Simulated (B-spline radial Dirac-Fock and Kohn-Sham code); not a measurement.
**EELS cross sections of the Mt M3 edge**

System: the Mt atom, 1s2 2s2 2p6 3s2 3p6 3d10 4s2 4p6 4d10 4f14 5s2 5p6 5d10 5f14 6s2 6p6 6d7 7s2 (predicted ground configuration). Calculated with a radial atomic solver, using the first Born approximation with generalised oscillator strengths from a Dirac-Hartree-Slater potential (longitudinal and transverse terms; continuum final states only, so no white lines or fine structure). The edge is taken at 6853.1 eV (orbital energy of the model).

Edge shape dσ/dE in barn per eV:

```tsv
E − edge (eV)	80 kV, 5 mrad	80 kV, 20 mrad	200 kV, 100 mrad
1	0.000438	0.00652	0.0653
3	0.000484	0.00720	0.0712
6	0.000531	0.00789	0.0777
10	0.000576	0.00857	0.0855
15	0.000617	0.00920	0.0947
20	0.000644	0.00961	0.102
30	0.000654	0.00976	0.106
40	0.000647	0.00966	0.106
50	0.000639	0.00955	0.106
65	0.000630	0.00943	0.106
80	0.000626	0.00937	0.107
100	0.000620	0.00928	0.107
125	0.000608	0.00911	0.106
150	0.000597	0.00895	0.105
200	0.000578	0.00867	0.102
250	0.000558	0.00838	0.0998
300	0.000540	0.00811	0.0975
```

For the first setting the maximum lies 30 eV above the edge. The intensity 300 eV above the edge is 83 % of the maximum.
